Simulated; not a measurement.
Consider the formal hydrolysis of a C–Zn bond: `CO[CH2][ZnH]` + H₂O → `COCO` + `[ZnH2]`.

Program: an electronic-structure code. Geometries: PBE0-D4/def2-TZVP. ΔE: electronic, gas phase. CCSD(T)/CBS is the MP2 limit (def2-TZVPP, def2-QZVPP) plus CCSD(T) − MP2 in def2-TZVPP, frozen cores. This one scheme is used for every species. Functionals use def2-TZVPP. B3LYP here is the variant with VWN-RPA as its local correlation; programs differ in this. Scalar relativity is left out up to krypton. One conformer a species, not always the lowest.

| level | ΔE (kJ/mol) |
| --- | --- |
| r2SCAN-D4 | 10.0 |
| B3LYP-D4 | 11.0 |
| r2SCAN | 9.8 |
| PBE0 | 10.9 |
| B3LYP | 9.6 |
| CCSD(T)/def2-TZVPP | 14.3 |
| HF/def2-QZVPP | -8.3 |
| SCS-MP2/def2-QZVPP | 21.5 |

(1) What does CCSD(T)/CBS give? (Best estimate.)

Largest T1 diagnostic among the species: 0.016.

Results:

(1) Computed: +22.5 kJ/mol. The listed levels differ from it by -12.5, -11.5, -12.7, -11.6, -12.9, -8.2, -30.8, -1.0 kJ/mol.

In def2-TZVPP, CCSD(T) changes the Hartree–Fock value by +24.2 kJ/mol (the triples alone add +1.9 kJ/mol) and MP2 by +33.7 kJ/mol.

Wall times of runs on species here: CCSD(T)/def2-QZVPP single point (2 runs), 1.4 to 31 s each. They ran on 2 threads of AMD EPYC 7R13 (where recorded), plus one NVIDIA H100 GPU for one of the runs. Some shared hosts and GPUs; development build.
